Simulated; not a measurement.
Reactions of `C=NC[SiH2]C`.

Calculated with an electronic-structure code (gas phase, PBE0-D4/def2-TZVP geometries, no zero-point term in ΔE). CCSD(T)/CBS adds triple-zeta CCSD(T) − MP2 to the extrapolated MP2 energy (def2 sets, frozen cores). This one scheme is used for every species. DFT in def2-TZVPP. Elements past krypton have def2 core potentials. For Br, Sn outer-core shells are correlated without core-valence functions, which leaves a few kJ/mol of doubt a bond. Scalar relativity is left out up to krypton. Each species was taken in one conformer, which may not be the lowest.

```tsv
reaction	ωB97X-V (eV)	HF/CBS(def2) (eV)	CCSD/CBS(def2) (eV)	B2PLYP (eV)	CCSD(T)/CBS(def2) (eV)
`C=NC[SiH2]C` + `C[SiH](S)Cl` → `C[SiH2]S[SiH](C)Cl` + `C=NC`	-0.79	-0.76	-0.80	-0.76	-0.81
`C=NC[SiH2]C` + `C=N` → `C=N[SiH2]C` + `C=NC`	-0.47	-0.63	-0.48	-0.52	-0.46
`C=NC[SiH2]C` → `C=NC` + `C[SiH]`	2.47	2.14	2.33	2.29	2.37
`C=NC[SiH2]C` + `[NH2][SnH3]` → `C[SiH2][NH][SnH3]` + `C=NC`	-0.69	-0.84	-0.75	-0.70	-0.73
`C=NC[SiH2]C` → `C=NCC` + `[SiH2]`	2.83	2.45	2.68	2.68	2.74
`C=NC[SiH2]C` + `[AlH2][SH]` → `C[SiH2]C[S][AlH2]` + `C=N`	0.36	0.51	0.33	0.41	0.30
`C=NC[SiH2]C` → `CC([SiH3])C=N`	0.08	0.09	0.07	0.11	0.07
`C=NC[SiH2]C` + H–F → `C=NCF` + `C[SiH3]`	0.43	0.24	0.59	0.46	0.62
`C=NC[SiH2]C` + `OB(F)Br` → `COB(F)Br` + `C=NC[SiH3]`	0.95	0.86	1.00	0.96	1.00
`C=NC[SiH2]C` → `C=CCN[SiH3]`	-0.12	-0.31	-0.20	-0.14	-0.17
```

Largest T1 diagnostic: 0.014, for `[SiH2]`.

Wall times of runs on species here (2 to 15 atoms): PBE0-D4/def2-TZVPP single point (21 runs), 0.15 to 7.5 s each on 2 to 4 threads, plus one NVIDIA H100 GPU for one of the runs; PBE0-D4/def2-TZVP vibrational analysis (17 runs), 0.9 s to 4.2 min each on 2 to 4 threads. They ran on various AMD EPYC and Arm Neoverse processors (where recorded). Some hosts and some GPUs were shared, so the times are rough. The program was a development build.
